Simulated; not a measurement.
Gas-phase electronic energies from the program, PBE0-D4/def2-TZVP geometries. CCSD(T)/CBS adds triple-zeta CCSD(T) − MP2 to the extrapolated MP2 energy (def2 sets, frozen cores). This one scheme is used for every species. For Br outer-core shells are correlated without core-valence functions, which leaves a few kJ/mol of doubt a bond. Scalar relativity is left out up to krypton. One conformer a species, not always the lowest.

Consider the formal exchange of groups at a B–Br bond: `BrBBr` + `C=C` → `C=CBBr` + HBr.

```tsv
species	MP2/def2-SVP energy (Eh)
`BrBBr`	-5170.05833
`C=C`	-78.25203
`C=CBBr`	-2675.36589
HBr	-2572.92615
```

**Question.** Work out ΔE.

**Answer.** ΔE = (-2675.36589) + (-2572.92615) − (-5170.05833) − (-78.25203) = 0.01832 Eh = +0.50 eV. CCSD(T)/CBS gives +0.51 eV.

Largest T1 diagnostic among the species: 0.011.

In def2-TZVPP, CCSD(T) changes the Hartree–Fock value by +0.05 eV (the triples alone add +0.01 eV) and MP2 changes it by +0.08 eV. Leaving LDA and LC-ωPBE aside and taking each functional with its dispersion term where it has one, the values, not all of them listed here, spread over 0.06 eV, from CAM-B3LYP-D4 to PBE-QIDH. LDA lies −0.05 eV from PBE without D4.

Wall-clock times of runs on species here (2 to 8 atoms): PBE0-D4/def2-TZVPP single point (4 runs), 0.5 to 3.2 s each; PBE0-D4/def2-TZVP vibrational analysis (4 runs), 3.5 s to 2.4 min each. They ran on 2 to 4 threads of various AMD EPYC, Arm Neoverse and Intel Xeon processors. The hosts were shared with other jobs. The program was a development build.
